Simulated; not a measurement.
Results of a calculation; reference values are marked as such.
Problem. The mean radii <r> (bohr) of the occupied orbitals of an atom or ion are listed with their occupations. Level of theory: scalar-relativistic Kohn-Sham, PBEsol, spin-unpolarised, spherical densities, point nucleus (a radial shooting solver on a logarithmic mesh with Libxc functionals).

orbital  occ.      <r>
1s          2  0.01278
2s          2  0.05364
2p          6  0.05066
3s          2   0.1386
3p          6   0.1439
3d         10   0.1312
4s          2   0.2987
4p          6   0.3238
4d         10   0.3352
4f         14   0.3275
5s          2   0.6123
5p          6   0.6916
5d         10   0.8019
6s          2    1.320
6p          6    1.602
5f          6    1.146

Name the element and its charge.

Solution. Z = 96, curium, charge +4: Cm4+ in [Rn] 5f6. The 1s radius gives Z: for a bare nucleus <r> = (2 gamma + 1)/(2Z) with gamma = sqrt(1 - (Z/c)^2), 0.01264 bohr for Z = 96, and screening makes it slightly larger (0.01278 here). The occupations add up to 92, and the charge is Z minus that.

The calculation behind this took 0.18 s of wall time on one thread (processor not recorded).
